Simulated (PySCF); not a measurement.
**Structure from NMR data**

The spectra below were simulated for a compound C6H12O.

1H NMR (500 MHz, computed): δ 5.27 (br s, 1H), 4.99 (br s, 1H), 4.26 (s, 2H), 2.31 (t, 2H), 1.46 (m, 2H), 1.14 (t, 3H), -0.05 (br s, 1H).

13C{1H} NMR (computed): δ 161.4 (C), 115.0 (CH2), 74.3 (CH2), 37.8 (CH2), 23.4 (CH2), 16.7 (CH3).

Non-relativistic, fast rotation and ring inversion assumed for equivalent nuclei, isolated molecule, one conformer. Geometry from GFN2-xTB; shieldings: GIAO PBE0/pcSseg-1; PySCF 2.14.

Referencing at the same level of theory: TMS for 1H (σref 31.72) and 13C (σref 186.93).

Which of these isomers gave the spectra?
A. C/C=C(\C)OCC
B. CO/C=C\C(C)C
C. OC1CCCCC1
D. C=C(CO)CCC

## Answers

D. 

Rings plus π bonds: 1 (no ring in the answer). 6 carbon signals for 6 carbons: no two carbons are equivalent. Carbon types of the structure: 1 × C, 4 × CH2, 1 × CH3, leaving 1 H on heteroatoms. δC 161.4: fully substituted alkene carbon; as expected for a trigonal carbon in a double bond. δC 115.0: terminal =CH2 carbon; an sp2 carbon of a C=C bond. δC 74.3: allylic sp3 CH2 bonded to O; pulled downfield by the heteroatom. δC 37.8: allylic sp3 CH2; saturated and bonded to C and H only. δC 23.4: sp3 CH2; aliphatic region, no heteroatom directly attached.

The others: OC1CCCCC1 would give 4 carbon signals, not 6; C/C=C(\C)OCC would give 5 signals for carbon-bound and other non-exchanging H, not 6; CO/C=C\C(C)C would give 5 carbon signals, not 6.

The OH or NH signal is concentration- and solvent-dependent in practice; the value given is the gas-phase one. Shifts are as computed. Against solution values, carbons near 30 ppm lie about +3 ppm off and those near 130 ppm about +5 ppm. Of 1211 compounds with measured shifts, 218 miss one by over three times the rms of a fit or turn the order of signals round; such compounds aren't used in these exercises. Multiplicities follow the n + 1 count of equivalent neighbours, as no J values were calculated; m marks all less simple cases, F and P coupling included.

Cost: 4 timed runs behind this (PBE0/pcSseg-1 NMR shielding; inputs of 19 atoms) needed 23 to 53 s of wall time each, on one thread (processor not recorded).
